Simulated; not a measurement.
The numbers below are computed, except where a source is named.
Species: Fm LXXI. Configuration: [Ar] 3d10 4s2. Level of theory: Dirac Kohn-Sham, PBE, spin-unpolarised, spherical densities, point nucleus (a radial shooting solver on a logarithmic mesh with Libxc functionals).

Spin-orbit splittings of the eigenvalues, e(l+1/2) - e(l-1/2), with zeta = 2 splitting/(2l+1) and mean radii in bohr:

| shell | occ. | splitting (eV) | zeta (eV) | <r> j=l-1/2 | <r> j=l+1/2 |
|---|---|---|---|---|---|
| 2p | 6 | 5888 | 3926 | 0.03938 | 0.05071 |
| 3p | 6 | 1449 | 966.2 | 0.1184 | 0.1372 |
| 3d | 10 | 283.9 | 113.6 | 0.1174 | 0.1228 |

Run time: the run behind this took 0.09 s on one thread (processor not recorded).
